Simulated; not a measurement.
Nudged elastic band run: C2H7ClGaN

Input:

```yaml
crystal:
  periodic: [false, false, false]
  atoms:
    - { symbol: Ga, position_ang: [-0.318132, 0.177885, 1.061554] }
    - { symbol: "N", position_ang: [0.488828, -1.198022, 0.211914] }
    - { symbol: C, position_ang: [0.846968, -1.289289, -1.18016] }
    - { symbol: C, position_ang: [-0.898698, 1.867167, 0.288425] }
    - { symbol: H, position_ang: [-0.599637, 1.955408, -0.766338] }
    - { symbol: Cl, position_ang: [-0.62386, -0.234855, 3.1659] }
    - { symbol: H, position_ang: [0.728104, -2.019599, 0.756172] }
    - { symbol: H, position_ang: [1.93352, -1.427483, -1.334468] }
    - { symbol: H, position_ang: [0.334771, -2.119583, -1.701802] }
    - { symbol: H, position_ang: [0.568289, -0.364613, -1.709768] }
    - { symbol: H, position_ang: [-1.994904, 1.947358, 0.353801] }
    - { symbol: H, position_ang: [-0.465347, 2.705626, 0.854769] }
basis:
  gaussian: { orbitals: def2-SVP }
hamiltonian:
  xc: pbe0
  dispersion: d4
neb:
  order_check: false
  images: 5
  f_tol: 0.05
  max_iterations: 60
  final_atoms:
    - { symbol: Ga, position_ang: [-0.71767377, 0.37947626, 1.12426578] }
    - { symbol: "N", position_ang: [0.94914367, -0.25498311, 0.02118939] }
    - { symbol: C, position_ang: [0.60663201, -1.20171398, -1.05060442] }
    - { symbol: C, position_ang: [-1.3491372, 1.96071106, 0.51818733] }
    - { symbol: H, position_ang: [1.38647431, 0.58614568, -0.35994282] }
    - { symbol: Cl, position_ang: [-1.18813126, -1.57134551, 1.96419692] }
    - { symbol: H, position_ang: [1.62681576, -0.67325018, 0.66108297] }
    - { symbol: H, position_ang: [1.49625939, -1.55594977, -1.592967] }
    - { symbol: H, position_ang: [0.08231372, -2.05630513, -0.60433562] }
    - { symbol: H, position_ang: [-0.07691738, -0.70716137, -1.75241184] }
    - { symbol: H, position_ang: [-2.18415891, 2.45177543, 1.02632563] }
    - { symbol: H, position_ang: [-0.63171835, 2.64260062, 0.04501268] }
  initial_path:
    images:
      - { positions_ang: [[-0.318132, 0.177885, 1.061554], [0.488828, -1.198022, 0.211914], [0.846968, -1.289289, -1.18016], [-0.898698, 1.867167, 0.288425], [-0.599637, 1.955408, -0.766338], [-0.62386, -0.234855, 3.1659], [0.728104, -2.019599, 0.756172], [1.93352, -1.427483, -1.334468], [0.334771, -2.119583, -1.701802], [0.568289, -0.364613, -1.709768], [-1.994904, 1.947358, 0.353801], [-0.465347, 2.705626, 0.854769]] }
      - { positions_ang: [[-0.48668673, 0.18096022, 1.18219891], [0.60604111, -0.89843596, 0.13513313], [0.73791861, -1.28256132, -1.13733883], [-0.8043237, 1.86242272, 0.28461867], [-0.29425679, 1.6139991, -0.58081367], [-0.9393198, -0.59695908, 3.01022958], [1.09526094, -1.4680373, 0.57366346], [1.66152965, -1.32012185, -1.54183999], [0.448517, -2.18093733, -1.37452077], [0.19942457, -0.62832015, -1.57702493], [-1.84231206, 2.02178834, 0.16668699], [-0.38189079, 2.6962026, 0.85900644]] }
      - { positions_ang: [[-0.65524146, 0.18403544, 1.30284383], [0.72325422, -0.59884991, 0.05835226], [0.62886922, -1.27583364, -1.09451765], [-0.70994941, 1.85767843, 0.28081234], [0.01112342, 1.27259021, -0.39528933], [-1.25477959, -0.95906316, 2.85455917], [1.46241788, -0.91647561, 0.39115492], [1.3895393, -1.21276069, -1.74921199], [0.562263, -2.24229166, -1.04723955], [-0.16943986, -0.8920273, -1.44428185], [-1.68972011, 2.09621868, -0.02042703], [-0.29843459, 2.6867792, 0.86324388]] }
      - { positions_ang: [[-0.8237962, 0.18711066, 1.42348874], [0.84046733, -0.29926387, -0.0184286], [0.51981982, -1.26910596, -1.05169648], [-0.61557511, 1.85293415, 0.27700601], [0.31650363, 0.93118131, -0.209765], [-1.57023939, -1.32116724, 2.69888875], [1.82957481, -0.36491391, 0.20864638], [1.11754895, -1.10539954, -1.95658398], [0.676009, -2.30364598, -0.71995832], [-0.5383043, -1.15573446, -1.31153878], [-1.53712817, 2.17064902, -0.20754104], [-0.21497838, 2.6773558, 0.86748132]] }
      - { positions_ang: [[-0.78842205, 0.25123253, 1.32374776], [0.87669277, -0.28450361, -0.00522261], [0.54875722, -1.24664197, -1.05133246], [-0.86009581, 1.88885979, 0.35739978], [0.67316053, 0.81616943, -0.25982427], [-1.44287001, -1.40455999, 2.45399147], [1.76198846, -0.46769266, 0.35945858], [1.24378576, -1.25558295, -1.83537832], [0.47811057, -2.22119903, -0.68141742], [-0.38450866, -1.00621009, -1.45849646], [-1.75280508, 2.26435782, 0.20374785], [-0.35389171, 2.66577074, 0.5933251]] }
      - { positions_ang: [[-0.75304791, 0.31535439, 1.22400677], [0.91291822, -0.26974336, 0.00798339], [0.57769462, -1.22417798, -1.05096844], [-1.1046165, 1.92478542, 0.43779355], [1.02981742, 0.70115756, -0.30988355], [-1.31550064, -1.48795275, 2.2090942], [1.69440211, -0.57047142, 0.51027077], [1.37002257, -1.40576636, -1.71417266], [0.28021215, -2.13875208, -0.64287652], [-0.23071302, -0.85668573, -1.60545415], [-1.96848199, 2.35806663, 0.61503674], [-0.49280503, 2.65418568, 0.31916889]] }
      - { positions_ang: [[-0.71767377, 0.37947626, 1.12426578], [0.94914367, -0.25498311, 0.02118939], [0.60663201, -1.20171398, -1.05060442], [-1.3491372, 1.96071106, 0.51818733], [1.38647431, 0.58614568, -0.35994282], [-1.18813126, -1.57134551, 1.96419692], [1.62681576, -0.67325018, 0.66108297], [1.49625939, -1.55594977, -1.592967], [0.08231372, -2.05630513, -0.60433562], [-0.07691738, -0.70716137, -1.75241184], [-2.18415891, 2.45177543, 1.02632563], [-0.63171835, 2.64260062, 0.04501268]] }
```

Run as:

```bash
$ dft run input.yaml --threads 4 --pin off --max-ram 5120MiB --backend cpu --events-out ev --progress --plain --runs-dir out
```

Output, in part (warnings, iteration lines, the closing report on the highest movable image, with atoms numbered from 0):

```
NEB end point (image 0): max|allowed force component| = 2.977e-2 eV/Å (the criterion of neb.relax_end_points is 1.000e-2)
NEB end point (image 6): max|allowed force component| = 2.384e-2 eV/Å (the criterion of neb.relax_end_points is 1.000e-2)
NEB iter   1: max|band force component| = 8.620e0 eV/Å  barrier→ = 4.1895 eV  barrier← = 2.1411 eV  Δτ_max = 0.2000 Å  (200 SCF iters)
NEB iter   2: max|band force component| = 2.037e0 eV/Å  barrier→ = 2.7838 eV  barrier← = 0.7354 eV  Δτ_max = 0.1989 Å  (153 SCF iters)
NEB iter   3: max|band force component| = 2.345e0 eV/Å  barrier→ = 2.6121 eV  barrier← = 0.5637 eV  Δτ_max = 0.1003 Å  (156 SCF iters)
NEB iter   4: max|band force component| = 1.419e0 eV/Å  barrier→ = 2.5667 eV  barrier← = 0.5183 eV  Δτ_max = 0.1975 Å  (149 SCF iters)
NEB iter   5: max|band force component| = 1.481e0 eV/Å  barrier→ = 2.5262 eV  barrier← = 0.4779 eV  Δτ_max = 0.2000 Å  (149 SCF iters)
NEB iter   6: max|band force component| = 8.105e-1 eV/Å  barrier→ = 2.4768 eV  barrier← = 0.4284 eV  Δτ_max = 0.2000 Å  (146 SCF iters)
NEB iter   7: max|band force component| = 4.168e-1 eV/Å  barrier→ = 2.4302 eV  barrier← = 0.3819 eV  CI = image 4  Δτ_max = 0.2000 Å  (145 SCF iters)
NEB iter   8: max|band force component| = 1.080e0 eV/Å  barrier→ = 2.4298 eV  barrier← = 0.3814 eV  CI = image 4  Δτ_max = 0.1002 Å  (146 SCF iters)
NEB iter   9: max|band force component| = 6.747e-1 eV/Å  barrier→ = 2.4599 eV  barrier← = 0.4115 eV  CI = image 4  Δτ_max = 0.2000 Å  (146 SCF iters)
NEB iter  10: max|band force component| = 6.686e-1 eV/Å  barrier→ = 2.5890 eV  barrier← = 0.5407 eV  CI = image 4  Δτ_max = 0.2000 Å  (147 SCF iters)
NEB iter  11: max|band force component| = 6.479e-1 eV/Å  barrier→ = 2.6892 eV  barrier← = 0.6408 eV  CI = image 4  Δτ_max = 0.1980 Å  (148 SCF iters)
NEB iter  12: max|band force component| = 6.288e-1 eV/Å  barrier→ = 2.8715 eV  barrier← = 0.8232 eV  CI = image 4  Δτ_max = 0.1978 Å  (149 SCF iters)
NEB iter  13: max|band force component| = 5.161e-1 eV/Å  barrier→ = 2.9737 eV  barrier← = 0.9253 eV  CI = image 4  Δτ_max = 0.0999 Å  (146 SCF iters)
NEB iter  14: max|band force component| = 5.821e-1 eV/Å  barrier→ = 2.9454 eV  barrier← = 0.8970 eV  CI = image 4  Δτ_max = 0.1001 Å  (148 SCF iters)
NEB iter  15: max|band force component| = 4.589e-1 eV/Å  barrier→ = 2.9269 eV  barrier← = 0.8786 eV  CI = image 4  Δτ_max = 0.1000 Å  (148 SCF iters)
NEB iter  16: max|band force component| = 2.807e-1 eV/Å  barrier→ = 2.8945 eV  barrier← = 0.8461 eV  CI = image 4  Δτ_max = 0.1002 Å  (145 SCF iters)
NEB iter  17: max|band force component| = 3.021e-1 eV/Å  barrier→ = 2.8837 eV  barrier← = 0.8354 eV  CI = image 4  Δτ_max = 0.1000 Å  (145 SCF iters)
NEB iter  18: max|band force component| = 2.886e-1 eV/Å  barrier→ = 2.8695 eV  barrier← = 0.8212 eV  CI = image 4  Δτ_max = 0.1001 Å  (143 SCF iters)
NEB iter  19: max|band force component| = 2.808e-1 eV/Å  barrier→ = 2.8584 eV  barrier← = 0.8101 eV  CI = image 4  Δτ_max = 0.1001 Å  (145 SCF iters)
NEB iter  20: max|band force component| = 2.532e-1 eV/Å  barrier→ = 2.8503 eV  barrier← = 0.8020 eV  CI = image 4  Δτ_max = 0.1994 Å  (146 SCF iters)
NEB iter  21: max|band force component| = 1.617e-1 eV/Å  barrier→ = 2.8418 eV  barrier← = 0.7934 eV  CI = image 4  Δτ_max = 0.1022 Å  (144 SCF iters)
NEB iter  22: max|band force component| = 8.491e-2 eV/Å  barrier→ = 2.8387 eV  barrier← = 0.7904 eV  CI = image 4  Δτ_max = 0.1670 Å  (148 SCF iters)
NEB iter  23: max|band force component| = 8.668e-2 eV/Å  barrier→ = 2.8373 eV  barrier← = 0.7890 eV  CI = image 4  Δτ_max = 0.0845 Å  (145 SCF iters)
NEB iter  24: max|band force component| = 1.123e-1 eV/Å  barrier→ = 2.8352 eV  barrier← = 0.7869 eV  CI = image 4  Δτ_max = 0.0425 Å  (147 SCF iters)
NEB iter  25: max|band force component| = 6.111e-2 eV/Å  barrier→ = 2.8361 eV  barrier← = 0.7878 eV  CI = image 4  Δτ_max = 0.0425 Å  (143 SCF iters)
NEB iter  26: max|band force component| = 3.499e-2 eV/Å  barrier→ = 2.8358 eV  barrier← = 0.7875 eV  CI = image 4  Δτ_max = 0.0000 Å  (295 SCF iters)
Total energy: -68549.82476455 eV, -2519.1595953572 hartree
Atom 0 at    -0.958702     0.280886     1.106189 Å, force    -0.006155    -0.014643    -0.006216 eV/Å
Atom 1 at     0.730457    -0.322959     0.158107 Å, force    -0.002870     0.016516     0.035111 eV/Å
Atom 2 at     0.587494    -1.305114    -0.901549 Å, force     0.005405    -0.021826    -0.032352 eV/Å
Atom 3 at    -0.573500     1.925844     0.245828 Å, force     0.024166     0.011830    -0.002650 eV/Å
Atom 4 at     0.407382     0.854015    -0.219836 Å, force    -0.010386    -0.008747    -0.017201 eV/Å
Atom 5 at    -2.169087    -1.372074     1.758874 Å, force    -0.001401    -0.005122     0.005667 eV/Å
Atom 6 at     1.597847    -0.453034     0.677976 Å, force     0.002660    -0.000766    -0.000003 eV/Å
Atom 7 at    -0.261320    -1.020575    -1.547052 Å, force    -0.000320     0.010289     0.004573 eV/Å
Atom 8 at     1.482468    -1.348576    -1.544727 Å, force    -0.002893    -0.001005     0.000972 eV/Å
Atom 9 at     0.382012    -2.320939    -0.523300 Å, force     0.000202     0.007143     0.007653 eV/Å
Atom 10 at    -1.386845     2.596331    -0.065159 Å, force    -0.002714    -0.000444     0.002006 eV/Å
Atom 11 at     0.161696     2.486196     0.854650 Å, force    -0.005694     0.006777     0.002441 eV/Å
Dipole moment:     0.468441    -0.187522    -0.038245 e Å
```

It converged. The profile has 2 maxima (images 2, 4) with wells between them (image 3): this band takes more than one step, which may be the mechanism or a detour left from its start path. Neighbouring images differ by up to 2.7 eV, so the band resolves the path poorly. A vibrational analysis at the climbing image gives one clearly imaginary mode, 1494i cm⁻¹: a first-order saddle point. The orbitals stay closed-shell, which can raise the energy where a bond breaks towards radicals; this wasn't checked here.

Final band (atoms are numbered from 1 in the order of the input):

```csv
image,path coordinate (Å),energy (kcal/mol),C4–H5 (Å),N2–H5 (Å)
0,0.00,0.0,1.10,3.48
1,2.95,0.3,1.10,3.45
2,5.89,7.5,1.10,3.57
3,8.83,3.4,1.10,3.07
4,11.77,65.4,1.53,1.28
5,14.56,50.0,3.04,1.02
6,17.36,47.2,3.18,1.02
```

Run time: 9 min on 4 threads of Arm Neoverse N1 (shared host), peak memory 0.38 GiB.
